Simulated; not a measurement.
`CB[SiH](F)F` + HCl → `CBCl` + `F[SiH2]F`  (cleavage of the B–Si bond)

Program: an electronic-structure code. Geometries: PBE0-D4/def2-TZVP. ΔE: electronic, gas phase. CCSD(T)/CBS is the MP2 limit (def2-TZVPP, def2-QZVPP) plus CCSD(T) − MP2 in def2-TZVPP, frozen cores. This one scheme is used for every species. DFT in def2-TZVPP. One conformer a species, not always the lowest.

```json
{"level": "PBE-D4", "ΔE (kJ/mol)": "-121.6"}
{"level": "PBE0", "ΔE (kJ/mol)": "-126.2"}
```

(1) What does CCSD(T)/CBS give? (An estimate is asked.)

Largest T1 diagnostic among the species: 0.012.

Answers

(1) The program gave: -129.3 kJ/mol. The listed levels differ from it by 7.7, 3.1 kJ/mol.

The D4 term adds +3.7 kJ/mol with B3LYP and +2.3 kJ/mol with PBE0; it sums over pairs of atoms, weighted by their polarisabilities, and B3LYP, whose exchange is more repulsive, gets the larger term.

B3LYP here is the variant with VWN-RPA as its local correlation; programs differ in this.

CCSD(T)/CBS has its own doubt, a few kJ/mol and more with outer-core shells, so smaller differences from it don't rank the levels.

Wall times of runs on species here (2 to 10 atoms): PBE-D4/def2-TZVPP single point (4 runs), 0.25 to 2.1 s each; MP2/def2-QZVPP single point (2 runs), 9 to 16 s each. They ran on 2 to 4 threads of Arm Neoverse V1 or Arm Neoverse V2 (where recorded). Some hosts were shared with other jobs. The program was a development build.
